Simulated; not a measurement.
The numbers below are computed, except where a source is named.
Q: These are the eigenvalues of the occupied orbitals of an atom or ion with whole-number occupations (hartree). Level of theory: Dirac Kohn-Sham, XLYP, spin-unpolarised, spherical densities, point nucleus (a radial shooting solver on a logarithmic mesh with Libxc functionals).

| orbital | eigenvalue |
|---|---|
| 1s1/2 | -5376.132 |
| 2s1/2 | -1042.374 |
| 2p1/2 | -1007.351 |
| 2p3/2 | -780.5305 |
| 3s1/2 | -271.3948 |
| 3p1/2 | -255.6216 |
| 3p3/2 | -202.0801 |
| 3d3/2 | -178.3499 |
| 3d5/2 | -168.1699 |
| 4s1/2 | -73.48936 |
| 4p1/2 | -66.22208 |
| 4p3/2 | -51.62142 |
| 4d3/2 | -40.46608 |
| 4d5/2 | -37.89620 |
| 4f5/2 | -23.19485 |
| 4f7/2 | -22.47670 |
| 5s1/2 | -17.78343 |
| 5p1/2 | -14.77971 |
| 5p3/2 | -10.96004 |
| 5d3/2 | -6.64345 |
| 5d5/2 | -6.08110 |
| 6s1/2 | -3.35141 |
| 6p1/2 | -2.44454 |
| 6p3/2 | -1.83280 |
| 5f5/2 | -1.33811 |
| 5f7/2 | -1.25487 |

Which element is it, and in what charge state? The configuration may be excited. Open shells, if any, fill j = l - 1/2 first.

A: Z = 101, mendelevium, charge +3: Md3+ in [Rn] 5f12. The list shows which subshells hold electrons but not how many an open one holds; the 1s level, -5376.1 hartree, gives Z - s = 103.7 by -(Z - s)^2/2, which with screening and relativity narrows Z to a few neighbours, and the depths of the outer levels then fix element, charge and occupations together.

The calculation behind this took 0.3 s (wall time) on one thread (processor not recorded).
